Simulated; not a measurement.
One start relaxed at several levels (unnamed code in def2-TZVP; the program runs unrestricted): silole, multiplicity 3.

```xyz
11

C     -1.0554     0.8136    -0.3558
C      0.2123     1.2895    -0.2834
Si     1.3969    -0.0846     0.2448
C     -0.0700    -1.3294     0.2499
C     -1.1633    -0.6299    -0.0630
H     -1.8600     1.3647    -0.6531
H      0.4467     2.3195    -0.4521
H      1.9801     0.1432     1.6197
H      2.3650    -0.4311    -0.7434
H     -0.0619    -2.3500     0.4963
H     -2.1904    -1.1056    -0.0599
```
Charge 0, spin multiplicity 3.

Bonds are judged by distance (1.2 times the sum of covalent radii, 1.32 for bridging hydrogen, 1.5 where pieces are held stiffly; atoms across a flat four-ring of two O, N, S or halogen bridges, and doubly bridged s-block atoms, are not joined).

The multiplicity alone is fixed; the levels may sit in different spatial states.

```tsv
level	first stationary point	lowering from it (kcal/mol)	final structure	point group	C–C bonds (Å)	C–Si bonds (Å)	C–H bonds (Å)	lowest mode (cm⁻¹)	rough cost (core-s, shared machine)
PBE	minimum	0.0	same bonds	C2v	1.375 to 1.458	1.863	1.090 to 1.092	111	500
r2SCAN	minimum	0.0	same bonds	C2v	1.364 to 1.457	1.855	1.083 to 1.085	123	700
B3LYP (VWN5)	minimum	0.0	same bonds	C2v	1.364 to 1.456	1.858	1.082 to 1.084	136	900
PBE0	minimum	0.0	same bonds	C2v	1.359 to 1.453	1.853	1.083 to 1.085	129	900
```

At the end point <S²> = 2.01.
PBE: At this level the state lies 47.0 kcal/mol above the end found at multiplicity 1.
r2SCAN: At this level the state lies 41.9 kcal/mol above the end found at multiplicity 1.
B3LYP (VWN5): At this level the state lies 46.6 kcal/mol above the end found at multiplicity 1.
PBE0: At this level the state lies 45.1 kcal/mol above the end found at multiplicity 1.
